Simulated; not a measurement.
Values are calculated unless marked as measured or tabulated.
Task: All-electron atom: neutral roentgenium in [Rn] 5f14 6d10 7p1 (a chosen configuration; the ground configuration is not known). Level of theory: scalar-relativistic Kohn-Sham, r2SCAN, spin-unpolarised, spherical densities, finite nucleus; meta-GGA in the generalised Kohn-Sham scheme; Fermi nuclear charge, rms radius 6.05 fm (estimated from 0.836 A^(1/3) + 0.57 fm) (a radial shooting solver on a logarithmic mesh with Libxc functionals). Some entries of the table are withheld. Estimate them.

orbital,occ.,eigenvalue (hartree),<1/r> (bohr^-1),r(max) (bohr)
1s,2,-6896.744,182.8,0.005400
2s,2,-1399.163,43.18,0.03491
2p,6,-1058.101,30.99,0.03223
3s,2,-374.5817,15.42,0.1009
3p,6,-283.2749,12.13,0.1092
3d,10,-226.5804,10.92,0.09054
4s,2,-106.6050,(1),(2)
4p,6,-76.99937,(3),0.2496
4d,10,-55.32893,4.929,0.2524
4f,14,(4),4.565,0.2133
5s,2,-27.28290,3.167,0.4479
5p,6,-17.54014,2.604,0.5112
5d,10,-9.67797,2.225,0.5623
6s,2,-4.78579,1.431,0.8936
5f,14,-2.45158,(5),0.6248
6p,6,(6),1.092,1.086
6d,10,-0.33235,0.7193,1.436
7p,1,-0.06529,0.2741,3.503

Result: 
(1) 4s <1/r> (bohr^-1): 6.737
(2) 4s r(max) (bohr): 0.2238
(3) 4p <1/r> (bohr^-1): 5.512
(4) 4f eigenvalue (hartree): -35.08315
(5) 5f <1/r> (bohr^-1): 1.780
(6) 6p eigenvalue (hartree): -2.21176

Timing: the run behind this took 0.16 s (wall time) on one thread (processor not recorded).
